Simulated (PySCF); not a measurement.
A GIAO shielding run with PySCF (density fitting, non-relativistic, gas phase) on Ga(NH2)3 (SMILES [NH2][Ga]([NH2])[NH2]):

```
$ OMP_NUM_THREADS=1 python probes_run.py task.json out

{"job": {"kind": "nmr", "xc": "PBE0", "basis": {"default": "pcSseg-1", "Ga": "pcSseg-2"}}, "charge": 0, "multiplicity": 1}
Ga     0.005226    -0.004557    -0.045586
N      1.821381    -0.021081    -0.120636
H      2.366112    -0.864374     0.002578
H      2.386062     0.804310     0.029827
N     -0.890359     1.577637    -0.106599
H     -1.877829     1.643502     0.103801
H     -0.427811     2.462649     0.056383
N     -0.905863    -1.578606    -0.100416
H     -0.452638    -2.460049     0.104309
H     -1.899630    -1.636180     0.080759
```

Hardware: 1 thread of an Intel Xeon, shared host. The job also computes population analyses, field gradients.

(1) How large is the calculation?

(2) How long does it take, and how much memory does it need?

(3) And these other runs on the same molecule and hardware: GIAO shielding at B3LYP/pcSseg-1 (pcSseg-2 on Ga); GIAO shielding at PBE/pcSseg-1 (pcSseg-2 on Ga); spin–spin coupling at PBE/pcJ-1 (pcSseg-1 on Ga)?

## Answers

(1) 58 electrons, 144 basis functions and 708 auxiliary functions.

(2) 44 s of wall time, with 11 SCF cycles and 5 response iterations; peak memory 0.77 GiB. Times on a shared host scatter by some tens of per cent.

(3) B3LYP/pcSseg-1 (pcSseg-2 on Ga): 144 functions, 26 s; PBE/pcSseg-1 (pcSseg-2 on Ga): 144 functions, 42 s; PBE/pcJ-1 (pcSseg-1 on Ga): 182 functions, 51 s.
